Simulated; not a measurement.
Two structures, one formula

Two relaxed structures of C₂H₂OTe, closed shell (PBE0-D4/def2-TZVP; forces vanish, vibrations not checked).

A:

```xyz
6
angstrom
O 0.2611 -2.0999 0.9462
C 0.4253 -1.0745 0.4399
C 0.5804 0.0857 -0.1443
Te -1.0788 0.7875 -1.1937
H 1.5191 0.6165 -0.1094
H -1.7072 1.6847 0.0613
```

B:

```
6
angstrom
O 0.8154 -2.1219 1.2610
C 0.2250 -1.2036 0.5584
C -0.2557 -0.3010 -0.0816
Te -1.0200 1.0807 -1.3241
H 0.1862 -2.8091 1.5133
H -1.4922 2.1113 -0.1081
```

Computed with an electronic-structure code (basis: def2-TZVPP); correlated methods freeze the cores. Filled d shells of the heavier atoms are correlated. Core potentials replace the inner electrons of the atoms past krypton. The def2 sets are not built for correlating such inner shells, so the correlated values are less sure here. B3LYP uses VWN-RPA correlation.

Problem. Which structure is lower at CCSD(T), and by how much? (An estimate is asked for; the value comes from the calculation.)

Solution. Computed: A, by 1.463 eV (electronic energy, against the other). By their contacts, A is C₂H₂OTe ([O][C][CH][TeH]) and B is C₂H₂OTe ([OH][C][C][TeH]).

All methods give the same order:

```json
{"method": "PBE-D4", "E(B) − E(A) (eV)": "1.637"}
{"method": "r2SCAN-D4", "E(B) − E(A) (eV)": "1.670"}
{"method": "PBE0-D4", "E(B) − E(A) (eV)": "1.579"}
{"method": "B3LYP-D4", "E(B) − E(A) (eV)": "1.592"}
{"method": "wB97M-V", "E(B) − E(A) (eV)": "1.530"}
{"method": "HF", "E(B) − E(A) (eV)": "1.499"}
{"method": "MP2", "E(B) − E(A) (eV)": "1.475"}
{"method": "CCSD", "E(B) − E(A) (eV)": "1.430"}
{"method": "CCSD(T)", "E(B) − E(A) (eV)": "1.463"}
```

The T1 diagnostic stays at or below 0.015.

Labels in which every atom is bracketed show which atoms are joined, not bond orders.

For scale, one of the runs: CCSD(T)/def2-TZVPP, 171 basis functions, launched by `dft run in.yaml --threads 2 --pin off --events-out ev --progress --plain --max-ram 4352MiB`. The run took 56 s on 2 CPU threads of an Arm Neoverse V2 (shared host), with 1.8 GiB of host memory at its peak.
